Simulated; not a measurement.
The gradient vanishes at this geometry of [CH2]+.

```xyz
3

C      0.0000     0.1216     0.0000
H      0.0000    -0.2440     1.0442
H      0.0000    -0.2440    -1.0442
```
Charge +1, spin multiplicity 2.

Task: Minimum or saddle, according to PBE/cc-pVTZ, unrestricted?

Result: Minimum. Harmonic wavenumbers (cm⁻¹): 891, 2900, 3150. At this point <S²> = 0.75.
